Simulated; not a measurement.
`BB(C)F` + HI → `CB(F)I` + BH₃ at 298.15 K and 1 bar (cleavage of the B–B bond).

Computed with an electronic-structure code on PBE0-D4/def2-TZVP structures; ΔE is electronic, products minus reactants. CBS: MP2 limit from def2 TZ/QZ plus the TZ coupled-cluster correction, frozen cores. This one scheme is used for every species. def2 core potentials past Kr. For I outer-core shells are correlated without core-valence functions, which leaves a few kJ/mol of doubt a bond.

```tsv
species	CCSD(T)/CBS energy (Eh)	H − E (kJ/mol)	S (J/(mol·K))
`BB(C)F`	-190.46407	182.1	316.4
HI	-298.03592	22.7	206.5
`CB(F)I`	-461.98270	130.8	332.3
BH₃	-26.55200	78.7	188.3
```

H − E and S are ideal-gas, rigid-rotor, harmonic terms from PBE0-D4/def2-TZVP, for one conformer and one mirror image of each species. 1 Eh = 2625.50 kJ/mol, R = 8.31446 J/(mol·K).

By hand: ΔE, ΔH, ΔS and ΔG.

ΔE = (-461.98270) + (-26.55200) − (-190.46407) − (-298.03592) = -0.03471 Eh = -91.1 kJ/mol. Δ(H − E) = 130.8 + 78.7 − 182.1 − 22.7 = 4.7, so ΔH = -86.4 kJ/mol. ΔS = 332.3 + 188.3 − 316.4 − 206.5 = -2.3 J/(mol·K). ΔG = -86.4 − 298.15 × (-2.3)/1000 = -85.7 kJ/mol.

By hand: the equilibrium constant, and the temperature at which ΔG would vanish if ΔH and ΔS stayed fixed.

log₁₀ K = −ΔG/(RT ln 10) = 15.0. ΔG = 0 at ΔH/ΔS = 37565 K, far beyond where these terms or the molecules hold.

The number of gas molecules stays the same, so ΔS is small and ΔH decides. A doubt of 5 kJ/mol in ΔE shifts log₁₀ K by 0.9 here. Other conformers and mirror images would add mixing entropy, several J/(mol·K) or more a flexible species. Modes under 60 cm⁻¹, often nearly free rotors, make the harmonic entropy too high. These are equilibria of isolated gas molecules and say nothing of rates. Largest T1 diagnostic: 0.012 (customary marks: 0.02 for closed shells, 0.045 for open ones).

Wall-clock times of runs on species here (2 to 9 atoms): PBE0-D4/def2-TZVP relaxation (4 runs), 2 s to 2.2 min each; PBE0-D4/def2-TZVP vibrational analysis (4 runs), 3.5 s to 2.4 min each. They ran on 2 threads of AMD EPYC 7B13 (where recorded). Some hosts were shared with other jobs. The program was a development build.
